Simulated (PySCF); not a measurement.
A series of related molecules.

All values: PBE0/pcSseg-1 (PySCF) at GFN2-xTB geometries, gas phase, one conformer each.

Task: Rank by the highest Hirshfeld charge on any atom, highest value first.
A. `CC(=O)P(C)C(C)(C)C`
B. `C#CCP(C)C(C)C`
C. `CC(C)P(C)P`
D. `CNP(C)C(C)C`

Result: D (+0.176 e), B (+0.164 e), A (+0.150 e), C (+0.101 e).

Task: Rank by HOMO–LUMO gap, lowest first.
A. `CSCP(C)C(C)C`
B. `CC(C)(C)P(COC)C`
C. `CC(C)P(C)P`
D. `CC(=O)P(C)C(C)(C)C`
E. `C(C)(P(CC#C)C)C`

Result: D (5.70 eV), C (6.58 eV), A (7.15 eV), B (7.36 eV), E (7.48 eV).

Task: Rank by dipole moment, lowest first.
A. `[CH3:1][C:2](=[O:3])[P:4]([CH3:5])[C:6]([CH3:7])([CH3:8])[CH3:9]` with C1–C2–P4–C5 -47°
B. `[CH:1]#[C:2][CH2:3][P:4]([CH3:5])[CH:6]([CH3:7])[CH3:8]` with C2–C3–P4–C5 66°, C3–P4–C6–C7 72°
C. `[CH3:1][S:2][CH2:3][P:4]([CH3:5])[CH:6]([CH3:7])[CH3:8]` with C1–S2–C3–P4 -172°, S2–C3–P4–C5 -68°, C3–P4–C6–C7 -73°
D. `[CH3:1][CH:2]([CH3:3])[P:4]([CH3:5])[PH2:6]` with C1–C2–P4–C5 163°, C2–P4–P6–H -98° and 170°

Result: D (0.79 D), B (1.58 D), C (2.46 D), A (2.66 D).

All values together:

| SMILES | formula | μ (D) | HOMO (eV) | LUMO (eV) | lowest IAO charge (e) | highest IAO charge (e) | lowest Hirshfeld charge (e) | highest Hirshfeld charge (e) |
| --- | --- | --- | --- | --- | --- | --- | --- | --- |
| CC(=O)P(C)C(C)(C)C | C7H15OP | 2.66 | -6.49 | -0.79 | -0.607 (C) | +0.424 (P) | -0.207 (O) | +0.150 (P) |
| CSCP(C)C(C)C | C6H15PS | 2.46 | -6.32 | 0.83 | -0.611 (C) | +0.489 (P) | -0.170 (C) | +0.150 (P) |
| COCP(C)C(C)(C)C | C7H17OP | 0.94 | -6.24 | 1.13 | -0.605 (C) | +0.420 (P) | -0.169 (C) | +0.144 (P) |
| CC(C)P(C)P | C4H12P2 | 0.79 | -6.29 | 0.29 | -0.607 (C) | +0.307 (P) | -0.168 (C) | +0.101 (P) |
| C#CCP(C)C(C)C | C7H13P | 1.58 | -6.70 | 0.79 | -0.611 (C) | +0.496 (P) | -0.168 (C) | +0.164 (P) |
| CNP(C)C(C)C | C5H14NP | 0.86 | -5.64 | 1.04 | -0.617 (C) | +0.586 (P) | -0.195 (N) | +0.176 (P) |

Conformers: `[CH3:1][C:2](=[O:3])[P:4]([CH3:5])[C:6]([CH3:7])([CH3:8])[CH3:9]` with C1–C2–P4–C5 -47°; `[CH3:1][S:2][CH2:3][P:4]([CH3:5])[CH:6]([CH3:7])[CH3:8]` with C1–S2–C3–P4 -172°, S2–C3–P4–C5 -68°, C3–P4–C6–C7 -73°; `[CH3:1][O:2][CH2:3][P:4]([CH3:5])[C:6]([CH3:7])([CH3:8])[CH3:9]` with C1–O2–C3–P4 -69°, O2–C3–P4–C5 -60°; `[CH3:1][CH:2]([CH3:3])[P:4]([CH3:5])[PH2:6]` with C1–C2–P4–C5 163°, C2–P4–P6–H -98° and 170°; `[CH:1]#[C:2][CH2:3][P:4]([CH3:5])[CH:6]([CH3:7])[CH3:8]` with C2–C3–P4–C5 66°, C3–P4–C6–C7 72°; `[CH3:1][NH:2][P:3]([CH3:4])[CH:5]([CH3:6])[CH3:7]` with C1–N2–P3–C4 -170°, N2–P3–C5–C6 53°.

Time and hardware: 6 timed runs behind this (PBE0/pcSseg-1 NMR shielding; inputs of 18 to 26 atoms) took 39 s to 2.9 min of wall time each (median 70 s), on one thread of various Arm Neoverse and Intel Xeon processors (where recorded). Some hosts were shared with other jobs.
